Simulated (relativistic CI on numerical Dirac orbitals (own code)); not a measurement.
# The 71-electron sequence from Lu to Th¹⁹⁺

Computed by Dirac-Coulomb-Breit CI, KLI orbitals optimised for each configuration, model QED (radiative potential, 1s self-energy scaled to tabulated hydrogen-like ionisation energies), unscaled Slater integrals (own radial code, finite nucleus).

Configuration list (outside the closed core [Kr] 4d10 4f14 5s2): 5p6 5d3, 5p6 5d 6s2, 5p6 5d2 5f, 5p6 5d2 6s, 5p5 5d4, 5p6 5d 5f2, 5p6 5d2 6p. Levels of other configurations are missing.

Energies above each ion's lowest level, in cm⁻¹. Levels are followed by their leading LS label, which can pass from one level to another where the coupling changes.

| Ion | 5p6 5d3 4F_3/2 | 5p6 5d3 4F_5/2 | 5p6 5d3 4F_7/2 | 5p6 5d3 2P_1/2 | 5p6 5d3 2D_5/2 |
| --- | --- | --- | --- | --- | --- |
| Lu | 43031.7 | 43288.7 |  |  |  |
| Hf⁺ | 17273.3 | 18149.0 | 19500.9 |  | 35056.8 |
| Ta²⁺ | 0.0 | 1874.9 | 3912.5 | 8395.1 | 12300.7 |
| W³⁺ | 0.0 | 2861.5 | 5828.8 | 18879.1 | 23759.1 |
| Re⁴⁺ | 0.0 | 4100.9 | 8066.2 | 24470.8 | 30137.2 |
| Os⁵⁺ | 0.0 | 5561.7 | 10559.1 | 29759.1 | 35966.1 |
| Ir⁶⁺ | 0.0 | 7255.1 | 13302.9 | 35096.2 | 41889.1 |
| Pt⁷⁺ | 0.0 | 9194.3 | 16296.6 | 40677.7 | 48088.5 |
| Au⁸⁺ | 0.0 | 11391.3 | 19539.9 | 46612.8 | 54642.4 |
| Hg⁹⁺ | 0.0 | 13856.7 | 23033.7 | 52970.0 | 61584.4 |
| Tl¹⁰⁺ | 0.0 | 16600.4 | 26780.7 | 59797.4 | 68914.9 |
| Pb¹¹⁺ | 0.0 | 19631.7 | 30785.7 | 67132.3 | 76599.9 |
| Bi¹²⁺ | 0.0 | 22959.7 | 35055.6 | 75005.9 | 84589.9 |
| At¹⁴⁺ | ? | ? | ? | ? | ? |
| Rn¹⁵⁺ | 0.0 | 34817.8 | 49550.7 | 102133.6 | 110794.8 |
| Fr¹⁶⁺ | 0.0 | 39427.9 | 54981.9 | 112430.9 | 120604.3 |
| Ra¹⁷⁺ | 0.0 | 44384.5 | 60733.9 | 123398.0 | 131077.2 |
| Ac¹⁸⁺ | 0.0 | 49698.4 | 66820.0 | 135060.2 | 142259.2 |
| Th¹⁹⁺ | 0.0 | 55382.0 | 73254.4 | 147444.8 | 154188.0 |

Problem. Fill in the row of At¹⁴⁺.

Solution. 5p6 5d3 4F_3/2 0.0, 5p6 5d3 4F_5/2 30543.0, 5p6 5d3 4F_7/2 44427.1, 5p6 5d3 2P_1/2 92480.3, 5p6 5d3 2D_5/2 101585.5 (cm⁻¹).

In the calculation the lowest level changes from 5p6 5d 6s2 2D_3/2 to 5p6 5d3 4F_3/2 at Ta²⁺.

Between Z = 87 and 90 the energy of 5p6 5d3 4F_5/2 follows a local power law Z^10.0. For orientation: electrostatic splittings inside a shell grow about linearly with the screened charge, excitations that change n as its square, and fine structure as its fourth power; written in Z itself the exponents are larger, since the screened charge grows faster in proportion.

The members near neutrality are the least accurate: they can be off by several eV, miss lower levels of configurations outside the list, or start from a wrong lowest level.

Time and hardware: 19 timed runs behind this took 0.51 to 0.72 s of wall time each (median 0.56 s), on one thread (processor not recorded).
